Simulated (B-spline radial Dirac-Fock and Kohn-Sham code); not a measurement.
The N5-O23O23 Auger spectrum of Md⁶⁺

System: Md⁶⁺, [Rn] 5f9.

Input of the calculation (task.json; shells as n, l, electrons):

```json
{"items": [{
  "Z": 101,
  "q": 6,
  "cfg": [[1, 0, 2], [2, 0, 2], [2, 1, 6], [3, 0, 2], [3, 1, 6], [3, 2, 10], [4, 0, 2], [4, 1, 6], [4, 2, 10], [4, 3, 14], [5, 0, 2], [5, 1, 6], [5, 2, 10], [5, 3, 9], [6, 0, 2], [6, 1, 6]],
  "A": 258,
  "rrms": 5.8921,
  "do": ["binding", "quiet", "double"]
}]}
```

Launch: `python xray_run.py task.json out`

Calculated with a radial atomic solver, using Dirac-Fock (average of configuration) total-energy differences with a finite nucleus, the Breit interaction including its frequency dependence, and self-energy and vacuum-polarisation corrections. The two-hole levels come from diagonalising the Coulomb interaction among the jj configurations; intensities are independent-particle Coulomb rates. Kinetic energies are from the vacuum level. Electron correlation is not included. Open outer shells are spectators and are not coupled to the holes.

| kinetic energy (eV) | J | leading jj holes (weight) | leading LS term (weight) | intensity (%) |
| --- | --- | --- | --- | --- |
| 132.7 | 0 | O2O2 (1.00) | ³P0 (0.64) | 7.6 |
| 238.0 | 2 | O2O3 (1.00) | ¹D2 (0.69) | 68.4 |
| 241.2 | 1 | O2O3 (1.00) | ³P1 (1.00) | 3.0 |
| 337.3 | 0 | O3O3 (1.00) | ¹S0 (0.64) | 2.0 |
| 343.7 | 2 | O3O3 (1.00) | ³P2 (0.69) | 19.0 |

The strongest line, by its leading LS label ¹D2, lies at 238.0 eV. The mean weight of the leading component is 1.00 in jj and 0.73 in LS coupling, so jj labels describe these levels better.

Run: 100 s of CPU time on 1 thread of AMD EPYC 7R43 64-Core Processor (shared host), peak memory 0.61 GiB.
